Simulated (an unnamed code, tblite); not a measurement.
Cost and result up the ladder for Si(NMeEt)Me3 (C6H17NSi) (25 atoms). Total charge 0; singlet. Geometry: PBE-D4/def2-SVP.

```xyz
25

Si    0.6270   -0.7252    0.2512
N    -0.0768    0.8955    0.2953
C    -0.8457    1.3083    1.4543
C    -0.3407    1.6665   -0.9118
C    -1.6651    1.3490   -1.6228
H    -0.6894    2.3917    1.6719
H    -1.9497    1.1548    1.3553
H    -0.5245    0.7485    2.3564
H    -0.3204    2.7515   -0.6481
H     0.4977    1.5185   -1.6248
H    -1.8180    2.0122   -2.4996
H    -1.6823    0.2995   -1.9838
H    -2.5351    1.4843   -0.9479
C     1.6847   -0.8699   -1.3079
H     2.2026   -1.8512   -1.3140
H     2.4605   -0.0782   -1.3502
H     1.0784   -0.8107   -2.2347
C    -0.6967   -2.0867    0.2389
H    -0.2426   -3.0995    0.2737
H    -1.3250   -2.0257   -0.6737
H    -1.3712   -1.9931    1.1155
C     1.7089   -0.9662    1.7857
H     1.1195   -0.9431    2.7254
H     2.4866   -0.1784    1.8516
H     2.2174   -1.9520    1.7441
```

The unnamed code on 4 threads of Intel Xeon on a shared host; xTB runs through tblite. Times are rough, summed over both states, and most runs start from the orbitals of an earlier one. PBE0-D4/def2-TZVP serves as the yardstick here, not as an exact answer. The other state is a doublet.

The xTB rows come from tblite. LC-ωPBE has ω = 0.4 bohr⁻¹.

Raw xTB energies of ions are shifted by several eV.

```json
{"level": "GFN2-xTB", "functions": "54", "wall time": "—", "vertical IE (eV)": "12.22", "difference from PBE0-D4/def2-TZVP (eV)": "4.55"}
{"level": "GFN1-xTB", "functions": "71", "wall time": "—", "vertical IE (eV)": "13.07", "difference from PBE0-D4/def2-TZVP (eV)": "5.39"}
{"level": "PBE-D4/def2-TZVP", "functions": "356", "wall time": "29 s", "vertical IE (eV)": "7.53", "difference from PBE0-D4/def2-TZVP (eV)": "-0.14"}
{"level": "LC-ωPBE/def2-TZVP (with forces)", "functions": "356", "wall time": "50 s", "vertical IE (eV)": "7.88", "difference from PBE0-D4/def2-TZVP (eV)": "0.21"}
{"level": "PBE0-D4/def2-TZVP", "functions": "356", "wall time": "75 s", "vertical IE (eV)": "7.68", "difference from PBE0-D4/def2-TZVP (eV)": "0.00"}
```
